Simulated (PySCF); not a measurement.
# How methods differ on the ionisation energy of At²⁺

At²⁺ [Xe] 4f14 5d10 6s2 6p3 (4S) → At³⁺ [Xe] 4f14 5d10 6s2 6p2 (3P), as a difference of total energies. Computed with PySCF 2.14 in aug-cc-pVQZ-PP with ECP60MDF (7s7p5d3f2g, 92 functions), with a scalar-relativistic core potential. Correlated levels: valence: 5s2 5p6 5d10 frozen. The calculations carry no spin-orbit coupling.

| method | ionisation energy (eV) |
| --- | --- |
| UHF | 28.231 |
| MP2 (valence) | 28.637 |
| SCS-MP2 (valence) | 28.523 |
| CCSD (valence) | 28.642 |
| CCSD(T) (valence) | 28.663 |

**Question.** How much does correlation contribute at CCSD(T) (valence)?

**Answer.** 28.663 − (28.231) = 0.432 eV, measured against UHF.

Spin-orbit coupling is strong in these open shells (close to jj coupling). The scalar numbers leave it out and a first-order estimate fails, so it can dominate the gap to the real levels.

Errors of the correlated levels include the incompleteness of this basis and the frozen core.

For comparison: 26.58 ± 0.05 eV (semi-empirical (NIST evaluation); NIST Atomic Spectra Database, ionization energies).
